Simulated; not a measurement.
Reaction (ligand exchange at a Ga–C bond): `[GaH2][CH]1C[CH2][GeH2]1` + CH₃NH₂ → `C[NH][GaH2]` + `C1[CH2][GeH2][CH2]1`

Calculated with an electronic-structure code (gas phase, PBE0-D4/def2-TZVP geometries, no zero-point term in ΔE). CCSD(T)/CBS is the MP2 limit (def2-TZVPP, def2-QZVPP) plus CCSD(T) − MP2 in def2-TZVPP, frozen cores. For Ga, Ge outer-core shells are correlated without core-valence functions, which leaves a few kJ/mol of doubt a bond. Scalar relativity is left out up to krypton.

```tsv
species	HF/CBS(def2) energy (Eh)
`[GaH2][CH]1C[CH2][GeH2]1`	-4117.54558
CH₃NH₂	-95.26299
`C[NH][GaH2]`	-2019.14363
`C1[CH2][GeH2][CH2]1`	-2193.68959
```

Problem. Work out ΔE.

Solution. ΔE = (-2019.14363) + (-2193.68959) − (-4117.54558) − (-95.26299) = -0.02465 Eh = -64.7 kJ/mol. CCSD(T)/CBS gives -53.2 kJ/mol.

Largest T1 diagnostic among the species: 0.015.

In def2-TZVPP, CCSD(T) changes the Hartree–Fock value by +7.5 kJ/mol (the triples alone add +1.0 kJ/mol) and MP2 changes it by +9.5 kJ/mol. The D4 term adds +6.7 kJ/mol with B3LYP and +3.8 kJ/mol with PBE0; it sums over pairs of atoms, weighted by their polarisabilities, and B3LYP, whose exchange is more repulsive, gets the larger term.

B3LYP here is the variant with VWN-RPA as its local correlation; programs differ in this.

Wall times of runs on species here: PBE0-D4/def2-TZVP vibrational analysis (3 runs), 25 to 75 s each. They ran on 2 to 4 threads of AMD EPYC 7R13 or Arm Neoverse V1 (where recorded), plus one NVIDIA H100 GPU for one of the runs. Some shared hosts and GPUs; development build.
